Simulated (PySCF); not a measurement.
**Property card for `C[S](C)->[In]([CH3])([CH3])[CH3]` (In(SMe2)Me3)**

Species: In(SMe2)Me3, C5H15InS.
Bonds: In1–S2, In1–C11, In1–C15, In1–C19, S2–C3, S2–C4. Hydrogens: H5, H6, H7 on C3; H8, H9, H10 on C4; H12, H13, H14 on C11; H16, H17, H18 on C15; H20, H21, H22 on C19.

From PBE0-D3(BJ)/def2-SVP geometry optimisation, gas phase, def2 core potentials past Kr (PySCF):

| Property | Result |
| --- | --- |
| Rotational constants A, B, C | 1.604, 0.885, 0.809 GHz |

**PBE0/def2-SVPD ground state and vertical TDDFT (core frozen in the response) (PySCF)**

| Quantity | Value |
| --- | --- |
| Dipole moment | 3.44 D |
| HOMO energy | -6.61 eV |
| LUMO energy | -0.03 eV |
| HOMO–LUMO gap | 6.58 eV |
| Lowest singlet excitation | 5.64 eV (220 nm, f = 0.068) |
| Strongest line among the 10 lowest singlet transitions | S2 at 5.69 eV (218 nm, f = 0.072) |
| Lowest triplet excitation (Tamm–Dancoff) | 5.31 eV |
| Static isotropic polarisability | 125.4 au |

From KT2/pcSseg-1 (def2-TZVP on In) ground state and GIAO shieldings (PySCF):

| Property | Result |
| --- | --- |
| 13C chemical shifts (computed TMS as zero) by class | 22.2 (C3/C4), -10.2 (C11/C15/C19) ppm |
| 1H chemical shifts (computed TMS as zero) by class | 2.05 (H5/H6/H7/H8/H9/H10), -0.28 (H12/H13/H14/H16/H17/H18/H20/H21/H22) ppm |
| Isotropic shieldings of nuclei other than C and H, by class | 579 (S2) ppm |

Monoisotopic mass (most abundant isotopes): 221.9933 u.

S1 lies 0.94 eV below the HOMO–LUMO gap. The largest Löwdin shares of the HOMO are 0.36 on C11, 0.19 on In1, 0.15 on C15 and 0.07 on C19. With B = h/(8π²I), that is 505.379 GHz u Å² over I, the principal moments of inertia are 315.1, 571.3 and 624.5 u Å² (most abundant isotopes); the inertial defect Ic − Ia − Ib is -261.9 u Å² (zero for a rigid planar frame, negative otherwise). The principal polarisabilities are 116.6, 128.4 and 131.2 au; their mean is the isotropic value. The 10 singlets span 5.64 to 6.41 eV, and their oscillator strengths add up to 0.22.

Atoms past krypton carry effective core potentials; spin–orbit coupling is left out. Atoms bound to In lack the heavy atom's spin–orbit term in their shielding, so their NMR values are less reliable. NMR classes are plain means over equivalent atoms (diastereotopic ones count apart unless rotation or inversion swaps them), as if these changed places fast; in this geometry the members of some classes differ.

Wall time of the runs with 22 atoms in the input: KT2/pcSseg-1 In:def2-TZVP NMR shielding, 1.8 min; TDDFT PBE0/def2-SVPD, 2 min; PBE0-D3(BJ)/def2-SVP geometry optimisation, 7.5 min. They ran on one thread of Intel Xeon Platinum 8259CL. Each time covers all that its run computed. The hosts were shared with other jobs.
